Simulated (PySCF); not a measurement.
Two species compared at the same levels of theory.

First species: C₄H₉P.
InChI=1S/C4H9P/c1-3-4(2)5/h5H,3H2,1-2H3

Second species: C5H7O2PSi.
InChI=1S/C5H7O2PSi/c1-3(6)4-5(9)8-2-7-4/h2H,1,9H3

Levels: CAM-B3LYP/def2-SVPD for dipole moment, HOMO energy, LUMO energy, HOMO–LUMO gap, static isotropic polarisability and electronic spatial extent ⟨r²⟩ about the centre of nuclear charge; TDDFT CAM-B3LYP/def2-SVPD for lowest singlet excitation; TDA CAM-B3LYP/def2-SVPD for lowest triplet excitation (Tamm–Dancoff); GFN2-xTB for rotational constant A and rotational constant C. Geometries: GFN2-xTB. Each species is one conformer at its optimised geometry, gas phase, non-relativistic unless stated. Electronic properties by PySCF.

Dipoles, sizes and rotational constants follow the conformer. The torsions of the flexible species, by atom-mapped SMILES:
- `[H]/[P:5]=[C:3](\[CH2:2][CH3:1])[CH3:4]`: C1–C2–C3–C4 87°
- `[CH3:1][C:2](=[O:3])[c:4]1[o:5][cH:6][p:7][c:8]1[SiH3:9]`: C1–C2–C4–O5 0°

(1) Which has the higher S1 energy?

(2) Which of the two has the higher rotational constant A, and by how much?

(3) Which of the two has the higher dipole moment, and by how much?

(4) Which has the higher LUMO energy?

(5) Which of the two has the higher T1 energy, and by how much?

(6) Which of the two has the higher ⟨r²⟩, and by how much?

(7) Which has the higher static isotropic polarisability?

(8) Which of the two has the higher HOMO–LUMO gap, and by how much?

Results:

(1) The first: 4.88 eV against 4.09 eV, a difference of 0.79 eV.

(2) The first: 5.308 GHz against 1.556 GHz, a difference of 3.752 GHz.

(3) The second: 3.28 D against 1.85 D, a difference of 1.43 D.

(4) The first: -0.20 eV against -1.13 eV, a difference of 0.93 eV.

(5) The second: 2.97 eV against 2.69 eV, a difference of 0.28 eV.

(6) The second: 1603 bohr² against 641 bohr², a difference of 962 bohr².

(7) The second: 113.9 au against 76.7 au, a difference of 37.2 au.

(8) The first: 7.86 eV against 7.40 eV, a difference of 0.46 eV.

On the first: The principal polarisabilities are 61.0, 74.7 and 94.5 au; their mean is the isotropic value. In wavenumbers S1 is 39400 cm⁻¹ (1 eV = 8065.54 cm⁻¹).

On the second: A dipole of 3.28 D is allowed in Cs, and pure rotational transitions are dipole-allowed. The 8 singlets span 4.09 to 6.56 eV, and their oscillator strengths add up to 0.58.

Run times: of two timed runs behind this (TDDFT CAM-B3LYP/def2-SVPD; inputs of 14 to 16 atoms), the shorter needed 18 s of wall time and the longer 3.1 min, on one thread of Arm Neoverse V2 (where recorded). Some hosts were shared with other jobs, which can slow a run.
